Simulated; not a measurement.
The gradient vanishes at this geometry of NbCl5.

```xyz
6

Nb     0.1398    -0.0301    -0.0897
Cl     2.0026    -0.4249    -1.2786
Cl     0.3972    -0.8277     2.1179
Cl    -1.4678     1.0571    -1.4343
Cl    -1.3466    -1.8547    -0.2761
Cl     0.2749     2.0803     0.9610
```
Charge 0, spin multiplicity 3.

### Question
Is this stationary point a minimum or a saddle point for r2SCAN/def2-TZVP with def2 ECPs, unrestricted? Give the evidence from the Hessian.

### Answer
Minimum. Harmonic wavenumbers (cm⁻¹): 51, 51, 51, 110, 110, 120, 125, 297, 351, 352, 352, 453. At this level the state lies 235.7 kJ/mol above the end found at multiplicity 1. At this point <S²> = 2.01. Spin–orbit coupling is left out, which matters for heavy atoms.
